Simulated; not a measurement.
An input meant for MnN hexadecafluorophthalocyanine (MnC₃₂N₉F₁₆) (charge 0, singlet; atoms displaced at random, 0.03 Å in each coordinate).

```yaml
crystal:
  periodic: [false, false, false]
  atoms:
    - {symbol: F, position_ang: [-6.038804, 4.972725, -0.087446]}
    - {symbol: C, position_ang: [-5.376865, 3.810305, -0.078503]}
    - {symbol: C, position_ang: [-5.986510, 2.697408, -0.121690]}
    - {symbol: F, position_ang: [-7.387103, 2.655395, -0.108929]}
    - {symbol: C, position_ang: [-5.355142, 1.433223, -0.126791]}
    - {symbol: F, position_ang: [-6.044557, 0.316888, -0.039485]}
    - {symbol: C, position_ang: [-3.964438, 1.455758, -0.038344]}
    - {symbol: C, position_ang: [-3.227764, 2.697581, 0.010206]}
    - {symbol: C, position_ang: [-3.959638, 3.932728, 0.009945]}
    - {symbol: F, position_ang: [-3.340570, 5.035512, -0.031288]}
    - {symbol: C, position_ang: [-1.796243, 2.339769, 0.015689]}
    - {symbol: N, position_ang: [-0.850648, 3.246079, 0.056046]}
    - {symbol: C, position_ang: [0.384617, 2.957370, 0.056045]}
    - {symbol: N, position_ang: [0.942945, 1.652786, 0.029087]}
    - {symbol: C, position_ang: [2.334333, 1.898027, 0.011891]}
    - {symbol: N, position_ang: [3.252047, 0.876396, 0.069058]}
    - {symbol: C, position_ang: [2.931727, -0.461957, 0.000830]}
    - {symbol: N, position_ang: [1.667516, -0.969935, 0.032937]}
    - {symbol: C, position_ang: [1.816439, -2.317645, 0.020032]}
    - {symbol: N, position_ang: [0.909974, -3.299496, 0.031471]}
    - {symbol: C, position_ang: [-0.385992, -2.981577, 0.067186]}
    - {symbol: N, position_ang: [-0.972344, -1.662873, 0.051515]}
    - {symbol: C, position_ang: [-2.369115, -1.829608, -0.062477]}
    - {symbol: N, position_ang: [-3.235790, -0.933374, 0.020092]}
    - {symbol: C, position_ang: [-2.969495, 0.379827, 0.019400]}
    - {symbol: N, position_ang: [-1.706307, 0.933697, 0.083274]}
    - {symbol: h, position_ang: [-2.688348, -3.251635, -0.010860]}
    - {symbol: C, position_ang: [-3.915456, -3.938199, -0.063938]}
    - {symbol: F, position_ang: [-5.057880, -3.270100, -0.063494]}
    - {symbol: C, position_ang: [-3.872053, -5.307830, -0.095438]}
    - {symbol: F, position_ang: [-5.016411, -5.999183, -0.149457]}
    - {symbol: C, position_ang: [-2.681359, -6.026867, -0.123114]}
    - {symbol: F, position_ang: [-2.673314, -7.413406, -0.151812]}
    - {symbol: C, position_ang: [-1.439610, -5.376823, -0.035836]}
    - {symbol: F, position_ang: [-0.290803, -6.049858, -0.078754]}
    - {symbol: C, position_ang: [-1.447525, -4.003801, -0.053645]}
    - {symbol: C, position_ang: [3.267989, -2.667535, -0.046867]}
    - {symbol: C, position_ang: [3.913347, -3.903009, -0.079868]}
    - {symbol: F, position_ang: [3.270463, -5.044460, -0.100163]}
    - {symbol: C, position_ang: [5.271716, -3.905954, -0.027574]}
    - {symbol: F, position_ang: [6.034910, -5.068041, -0.094697]}
    - {symbol: C, position_ang: [6.043790, -2.665091, -0.144033]}
    - {symbol: F, position_ang: [7.379435, -2.669049, -0.155747]}
    - {symbol: C, position_ang: [5.341735, -1.406791, -0.049638]}
    - {symbol: F, position_ang: [6.039034, -0.312688, -0.080226]}
    - {symbol: C, position_ang: [4.002308, -1.478292, -0.004674]}
    - {symbol: C, position_ang: [2.675651, 3.288022, -0.015927]}
    - {symbol: C, position_ang: [3.902527, 3.900147, -0.130843]}
    - {symbol: F, position_ang: [5.010204, 3.328465, -0.063291]}
    - {symbol: C, position_ang: [3.835829, 5.383200, -0.120098]}
    - {symbol: F, position_ang: [4.993306, 6.061865, -0.136889]}
    - {symbol: C, position_ang: [2.669819, 6.074165, -0.055821]}
    - {symbol: F, position_ang: [2.655620, 7.385191, -0.079806]}
    - {symbol: C, position_ang: [1.390740, 5.305104, -0.059745]}
    - {symbol: F, position_ang: [0.290656, 6.030453, -0.058237]}
    - {symbol: C, position_ang: [1.434609, 3.961283, -0.044792]}
    - {symbol: Mn, position_ang: [0.007321, -0.043661, 0.476368]}
    - {symbol: N, position_ang: [-0.034959, -0.007218, 1.923207]}
basis:
  gaussian: {orbitals: cc-pVDZ, fitting: {mean_field: def2-universal-jkfit}}
hamiltonian: {xc: {name: wPBEh}}
output: {forces: true}
```

```sh
$ dft run in.yaml --threads 4 --pin off --events-out ev --progress --plain --max-ram 46080MiB --backend cuda --devices 0, --max-vram 37GiB
```

Shortened log:

```
Error: YAML parse error: error: line 30 column 16: `h` is not an element symbol (H … Og, case-exact)
  --> <input>:30:16
   |
28 |     - {symbol: C, position_ang: [-2.969495, 0.379827, 0.019400]}
29 |     - {symbol: N, position_ang: [-1.706307, 0.933697, 0.083274]}
30 |     - {symbol: h, position_ang: [-2.688348, -3.251635, -0.010860]}
   |                ^ `h` is not an element symbol (H … Og, case-exact)
31 |     - {symbol: C, position_ang: [-3.915456, -3.938199, -0.063938]}
32 |     - {symbol: F, position_ang: [-5.057880, -3.270100, -0.063494]}
   |
```

(1) What is wrong with this run?

## Answers

(1) An element symbol is wrong. The program refused the input.

The run behind this (58 atoms in its input) lasted 0.05 s of wall time on one NVIDIA H100 GPU, with 4 threads of AMD EPYC 7R13. The host and GPU were shared, and the program was a development build.
